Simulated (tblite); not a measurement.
Run record: nudged-elastic-band run, `CC[C@@](C)([S-])C(F)F`.

Computed with GFN2-xTB (tblite), gas phase: nudged elastic band of 9 images (0 to 8), spring 0.2 eV/Å², climbing image at the end, force threshold 0.05 eV/Å. The top image wasn't refined or checked by frequencies; at this threshold it can lie a kcal/mol or more above the true saddle point of the method. A driver script takes a list of jobs; this job's settings line and coordinates (Å) are shown. «atoms» counts from 0 and names the dihedral (C2–C3–C6–F7 when counted from 1); «turn» is the rotation in degrees that makes the guess of the end point.

Command:
```bash
OMP_NUM_THREADS=1 python probes_run.py task.json out
```

Input:
```
{"job": {"kind": "neb", "xc": "GFN2-xTB", "basis": "xTB", "atoms": [1, 2, 5, 6], "turn": 120}, "charge": -1, "multiplicity": 1}
C      1.540647    -1.018157    -0.193222
C      0.821461     0.149839    -0.861899
C     -0.488807     0.590052    -0.199880
C     -0.276105     1.099271     1.227494
S     -1.248665     1.909159    -1.199807
C     -1.519890    -0.530930    -0.167391
F     -1.501221    -1.326413    -1.267789
F     -1.347695    -1.428649     0.877561
H      2.459318    -1.247509    -0.734362
H      1.801995    -0.780812     0.836237
H      0.914901    -1.907483    -0.193490
H      1.475478     1.025615    -0.886500
H      0.590705    -0.112122    -1.897698
H     -1.220147     1.476684     1.617955
H      0.434625     1.922590     1.203949
H      0.092489     0.317334     1.893537
H     -2.536087    -0.126440    -0.064607
```

Output:
```
image   E - E0 / eV
  0       0.0000
  1       0.0200
  2       0.0563
  3       0.0903
  4       0.1125
  5       0.1167
  6       0.1016
  7       0.0695
  8       0.0391
```

Task: Read off the barriers.

Result: The highest image is 5: 0.117 eV (2.69 kcal/mol) above the start and 0.078 eV (1.79 kcal/mol) above the end. The band met its force threshold.

Task: Which dihedral does each image have?

Result: 0: -36°, 1: -25°, 2: -14°, 3: -3°, 4: 8°, 5: 19°, 6: 32°, 7: 47°, 8: 51°.

Task: Give the geometry of the highest image and of the end point.

Result: 
Image 5:
```
atom  x, y, z in Å
C1      1.609   -0.976   -0.322
C2      0.769    0.172   -0.882
C3     -0.514    0.565   -0.132
C4     -0.210    0.992    1.305
S5     -1.249    1.973   -1.031
C6     -1.596   -0.526   -0.166
F7     -1.161   -1.797   -0.469
F8     -2.227   -0.698    1.033
H9      2.522   -1.072   -0.910
H10     1.890   -0.795    0.713
H11     1.075   -1.920   -0.376
H12     1.380    1.078   -0.901
H13     0.495   -0.051   -1.917
H14    -1.114    1.394    1.760
H15     0.533    1.788    1.275
H16     0.160    0.167    1.917
H17    -2.368   -0.281   -0.908
```

Image 8:
```
atom  x, y, z in Å
C1      1.651   -0.867   -0.331
C2      0.712    0.175   -0.935
C3     -0.517    0.577   -0.102
C4     -0.172    0.837    1.363
S5     -1.240    2.057   -0.880
C6     -1.608   -0.477   -0.211
F7     -1.188   -1.776    0.051
F8     -2.614   -0.302    0.683
H9      2.452   -1.091   -1.037
H10     2.104   -0.494    0.585
H11     1.126   -1.791   -0.107
H12     1.270    1.097   -1.119
H13     0.349   -0.178   -1.906
H14    -1.036    1.277    1.858
H15     0.651    1.546    1.417
H16     0.102   -0.086    1.878
H17    -2.050   -0.491   -1.217
```

Task: How long does this job take on one thread of an Arm Neoverse V1, no GPU, shared host with 32 logical CPUs at a one-minute load of 51? And the peak memory of the process?

Result: About 3.2 s, with 0.18 GiB resident at the peak, the Python interpreter and its libraries included.
